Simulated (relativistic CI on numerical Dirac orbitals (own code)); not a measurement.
# Energy levels of Lv³⁺

Calculated at this level of theory: Dirac-Coulomb-Breit CI, orbitals from a KLI potential per configuration, QED by a radiative potential, valence Slater integrals scaled by 0.85, P86 correlation energy added to each configuration (own radial code, finite nucleus).

Configuration list (outside the closed core [Rn] 5f14): 6d10 7s2 7p, 6d10 7s2 7d, 6d10 7s 7p2, 6d10 7s2 8s, 6d10 7s2 7f, 6d10 7s2 8p, 6d10 7p3, 6d10 7s2 6f, 6d10 7s 7p 7d, 6d10 7s2 9s, 6d10 7s2 8d, 6d10 7s2 9p, 6d9 7s2 7p2, 6d10 7s2 10s, 6d10 7s2 5g, 6d10 7s 7p 7f, 6d10 7s2 9d, 6d9 7s2 7p 6f, 6d10 7s2 8f, 6d10 7s 7p 8s, 6d10 7s 7p 8p, 6d10 7s 7p 6f, 6d10 7s 7d2, 6d9 7s2 7p 7d, 6d10 7p 7d2, 6d10 7d3, 6d10 7d2 8s, 6d10 7d2 7f, 6d10 7d2 8p, 6d10 6f 7d2, 6d10 7p 6f2, 6d10 6f2 7d, 6d10 6f2 8s, 6d10 6f2 7f, 6d10 6f2 8p, 6d10 6f3, 6d10 7p 5g2, 6d10 5g2 7d, 6d10 5g2 8s, 6d10 5g2 7f, 6d10 5g2 8p, 6d10 5g2 6f. Double excitations out of closed p, d and f shells are left out; levels of such configurations are missing from the list, as are those of other unlisted configurations, and high levels can miss mixing partners. These lack a partner that the ground configuration has and come out too high: 6d9 7s2 7p2, 6d9 7s2 7p 6f, 6d9 7s2 7p 7d, 6d10 7s2 9s, 6d10 7s2 8d.

The lowest level is 6d10 7s2 7p 2P°_1/2, with 100 % of that term; Hund's rules for 6d10 7s2 7p give 2P° with J = 1/2, in agreement.

```csv
No.,Configuration,Term,J,E (cm⁻¹),%,Next component (%),Lifetime (s),jj configuration (%)
1,6d10 7s2 7p,2P°,1/2,0.0,100,,,7p1/2 (100)
2,6d10 7s2 7p,2P°,3/2,75910.9,98,1 6d10 7p3 2P°,1.95e-04,7p3/2 (98)
3,6d10 7s 7p2,4P,1/2,95307.1,61,26 2S,1.03e-09,7s 7p1/2^2 (95)
4,6d9 7s2 7p2,2D,5/2,129710.7,34,21 4D,2.48e-04,6d5/2^5 7p1/2^2 (97)
5,6d10 7s2 8s,2S,1/2,154601.5,98,1 6d10 7s 7p2 2P,1.71e-10,8s (98)
6,6d10 7s 7p2,4P,3/2,155785.3,85,9 2D,3.41e-08,7s 7p1/2 7p3/2 (95)
7,6d10 7s 7p2,2D,5/2,163984.2,42,29 4P,1.11e-08,7s 7p1/2 7p3/2 (70)
8,6d10 7s2 7d,2D,3/2,167239.5,79,5 6d9 7s2 7p2 2D,4.71e-10,7d3/2 (79)
9,6d10 7s 7p2,2D,3/2,171579.6,36,18 6d9 7s2 7p2 2D,7.78e-10,7s 7p1/2 7p3/2 (53)
10,6d10 7s 7p2,2P,1/2,177229.2,67,23 4P,9.17e-11,7s 7p1/2 7p3/2 (89)
11,6d10 7s2 7d,2D,5/2,177295.1,72,14 6d10 7s 7p2 4P,2.30e-10,7d5/2 (72)
12,6d10 7s 7p2,2D,3/2,180332.4,21,19 6d9 7s2 7p2 4F,7.51e-11,6d3/2^3 6d5/2^6 7p1/2^2 (40)
13,6d10 7s2 8p,2P°,1/2,182603.4,99,,3.58e-09,8p1/2 (99)
14,6d10 7s2 6f,2F°,7/2,195456.6,99,1 6d10 7s 7p 7d 2F°,9.67e-09,6f7/2 (99)
15,6d10 7s2 6f,2F°,5/2,195986.2,99,1 6d10 7s 7p 7d 2F°,6.80e-09,6f5/2 (99)
16,6d9 7s2 7p2,4D,7/2,200020.0,54,33 4F,3.00e-04,6d5/2^5 7p1/2 7p3/2 (99)
17,6d10 7s2 8p,2P°,3/2,202374.3,99,,8.61e-10,8p3/2 (99)
18,6d9 7s2 7p2,2P,3/2,204921.6,48,18 4P,1.43e-09,6d5/2^5 7p1/2 7p3/2 (97)
19,6d9 7s2 7p2,4P,5/2,206104.2,46,32 2F,1.44e-08,6d5/2^5 7p1/2 7p3/2 (97)
20,6d9 7s2 7p2,2G,9/2,206708.2,64,35 4F,5.98e-04,6d5/2^5 7p1/2 7p3/2 (99)
21,6d9 7s2 7p2,2D,5/2,207667.3,58,24 2F,1.34e-07,6d5/2^5 7p1/2 7p3/2 (95)
22,6d9 7s2 7p2,2S,1/2,208773.0,46,39 2P,8.55e-11,6d5/2^5 7p1/2 7p3/2 (93)
23,6d9 7s2 7p2,2D,3/2,210698.4,55,27 2P,5.78e-11,6d5/2^5 7p1/2 7p3/2 (90)
24,6d9 7s2 7p2,2F,7/2,211757.1,66,20 4F,1.15e-04,6d5/2^5 7p1/2 7p3/2 (99)
25,6d10 7s2 9s,2S,1/2,228827.4,98,1 6d9 7s2 7p2 2P,3.02e-10,9s (98)
26,6d10 7s2 8d,2D,3/2,235891.2,97,1 6d10 7s 7p2 2P,1.68e-10,8d3/2 (97)
27,6d10 7s2 8d,2D,5/2,236760.0,91,4 6d10 7s 7p2 4P,1.42e-09,8d5/2 (91)
28,6d10 7s 7p 8s,4P°,1/2,238040.0,74,17 2P°,2.70e-10,7s 7p1/2 8s (91)
29,6d9 7s2 7p2,4D,1/2,240123.5,81,13 2P,1.56e-09,6d3/2^3 6d5/2^6 7p1/2 7p3/2 (98)
30,6d10 7s2 9p,2P°,1/2,241503.6,91,6 6d10 7s 7p 8s 4P°,3.19e-09,9p1/2 (91)
```

Energies count from the lowest computed level; ° marks odd parity; lifetimes are radiative, by E1, M1, E2, M2, E3 decay to levels of this space only. Filled j subshells are mostly left out of the jj labels.

The mean weight of the leading LS term, summed over parents, in these 30 levels is 72 %, and that of the leading jj configuration (from the same eigenvectors) 91 %, so jj coupling describes them better and the LS labels are nominal.

Correlation outside the listed configurations is missing or only estimated: errors of thousands of cm⁻¹ between configurations and terms are usual at this charge. Rates and lifetimes follow the computed energies and can be off by large factors. The fine structure of a lone outer electron comes out too small, for d and f at times inverted, and misplaced configurations move strength between like terms.

LS names give the leading component of a level, which can be under half, so a name can repeat, a term be missing and a line seem to break the LS rules.

Timing: the calculation behind this took 8.5 s (wall time) on one thread of Arm Neoverse V1. The host was shared with other jobs, which can slow a run.
